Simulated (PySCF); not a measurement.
## Static response to an electric field

Compound: C6H9F3P (charge +1).
SMILES with atom numbers: `[CH2:1]=[CH:2][P@@H+:3]([CH2:4][CH3:5])[C:6]([F:7])=[C:8]([F:9])[F:10]` (hydrogens: H11, H12 on C1; H13 on C2; H14 on P3; H15, H16 on C4; H17, H18, H19 on C5)

Geometry (PBE0-D3(BJ)/def2-SVP, Å), atoms numbered from 1 in this order:
```
atom  x, y, z in Å
C1    -1.6853    1.8098   -0.6011
C2    -0.8684    1.2878    0.3197
P3    -0.1188   -0.3120    0.1098
C4     1.6858   -0.2782    0.1734
C5     2.2973    0.6362   -0.8796
C6    -0.6493   -1.4783    1.3681
F7     0.2765   -1.8883    2.2263
C8    -1.9159   -1.9187    1.4505
F9    -2.3485   -2.7498    2.3226
F10   -2.8183   -1.5141    0.6100
H11   -2.1390    2.7935   -0.4463
H12   -1.9392    1.2923   -1.5324
H13   -0.6303    1.8109    1.2536
H14   -0.5463   -0.7863   -1.1514
H15    1.9439    0.0269    1.2019
H16    2.0101   -1.3270    0.0645
H17    2.0561    0.3055   -1.9005
H18    3.3911    0.6192   -0.7760
H19    1.9681    1.6787   -0.7621
```

Level: CAM-B3LYP/def2-SVPD (PySCF), static field, nuclei fixed, core orbitals frozen in the response. The polarisability tensor in these axes (au):

```
x   105.21   1.68  -1.54
y     1.68  92.76 -15.76
z    -1.54 -15.76  82.77
```

Question: Diagonalise the tensor; give its mean and Δα, where Δα² is half the sum of the squared differences of the eigenvalues.

Answer: Principal values 71.23, 102.45 and 107.07 au; mean 93.58 au = 13.87 Å³ = 15.43 × 10⁻⁴⁰ C²·m²/J; Δα = 33.77 au (36 % of the mean).

Question: Rayleigh depolarisation ratio (linearly polarised light, static tensor)?

Answer: ρ = 3Δα²/(45ᾱ² + 4Δα²) = 3420.6/(394086 + 4560.8) = 0.00858.

Question: Traceless (Buckingham) quadrupole moment about the centre of nuclear charge: eigenvalues?

Answer: -9.45, 2.93, 6.52 D·Å. The values depend on the origin, since the species is charged. The electronic extent ⟨r²⟩ about the same centre is 1934 bohr², a root-mean-square distance of 2.51 Å for the 86 electrons.

Question: In TDDFT the mean static polarisability is Σ f/ω² over all singlet excitations (ω in hartree). How much of it do the 10 lowest give? Their energies (eV) and oscillator strengths: 6.07, 0.0448; 6.32, 0.1165; 6.69, 0.1948; 7.21, 0.3090; 7.36, 0.0766; 7.58, 0.0129; 7.77, 0.0181; 7.96, 0.0092; 8.04, 0.0039; 8.44, 0.0084.

Answer: They add up to 12.36 au, 13.2 % of the 93.58 au; the largest single term is 4.40 au, from the state at 7.21 eV. Terms in order: 0.90, 2.16, 3.22, 4.40, 1.05, 0.17, 0.22, 0.11, 0.04, 0.09 au. Higher excitations give the rest. The strengths listed sum to 0.794.

The structure is a single PBE0-D3(BJ)/def2-SVP conformer in the gas phase; no vibrational or solvent corrections.

The TDDFT CAM-B3LYP/def2-SVPD run behind this (19 atoms in its input) took 11 min (wall time) on one thread of Arm Neoverse V1, with a peak memory of 1.4 GiB. The host was shared with other jobs.
